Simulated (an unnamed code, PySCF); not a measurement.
Ga(F)(OH)2(OH2) (FGaH4O3), SMILES O.[OH][Ga]([OH])[F] (of its parts, which are bonded in the computed structure), neutral, multiplicity 1.

The structure is a stationary point at B3LYP-D3(BJ)/def2-SVP. Other conformers were not sampled.

Vertical ionisation energy (IE) and electron affinity (EA) in eV. Rows of orbital energies are one-electron estimates. Where ΔSCF, EOM or ADC give a negative EA the extra electron is unbound and the value depends on the basis.

```csv
level,IE,EA
"−ε(HOMO), −ε(LUMO), CAM-B3LYP/def2-TZVP (PySCF)",10.23,-0.26
"−ε(HOMO), −ε(LUMO), PBE/def2-TZVP (PySCF)",6.92,1.51
"ΔSCF, CAM-B3LYP/def2-SVPD (unnamed code), final states of multiplicity 2 and 2",11.54,-0.33
"ΔSCF, PBE/def2-SVPD (unnamed code), final states of multiplicity 2 and 2",10.59,-0.08
```

### Question
What vertical singlet–triplet gap does ΔSCF give with CAM-B3LYP/def2-SVPD (unnamed code) and with PBE/def2-SVPD (unnamed code)? (The exact figures need the calculation; the answer reports its results.)

### Answer
6.60 and 5.60 eV (triplet above singlet where positive).
